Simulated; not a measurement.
Results of a calculation; reference values are marked as such.
Polarisability of the actinium ion Ac3+, [Rn], at imaginary frequency. Code: a radial shooting solver on a logarithmic mesh with Libxc functionals. Model: non-relativistic Kohn-Sham, PBE, spin-polarised, spherical densities, point nucleus; relativity is left out, which matters for an element this heavy. Response by self-consistent Sternheimer equations with the Hartree and adiabatic LDA kernel.

w (hartree)  alpha1(iw) (bohr^3)  alpha2(iw) (bohr^5)
0.00266                    10.85                53.61
0.0143                     10.85                53.60
0.0360                     10.83                53.52
0.0697                     10.78                53.26
0.118                      10.66                52.63
0.186                      10.40                51.28
0.280                      9.876                48.73
0.413                      8.955                44.41
0.605                      7.526                37.96
0.892                      5.675                29.55
1.35                       3.763                20.11
2.12                       2.194                11.41
3.59                       1.105                5.143
6.94                      0.4255                1.695
17.5                      0.1011               0.3125

Static values: alpha1 = 10.85 bohr^3 (1.608 angstrom^3; uncoupled 19.18), alpha2 = 53.61 bohr^5, alpha3 = 416.3 bohr^7. C6 = 86.48, C8 = 2170, triple-dipole C9 = 670.8 atomic units. One-pole (London) frequency 4 C6 / (3 alpha1^2) = 0.979 hartree, against 1.490 for minus the highest occupied eigenvalue.

The run behind this took 1.9 s (wall time) on one thread (processor not recorded).
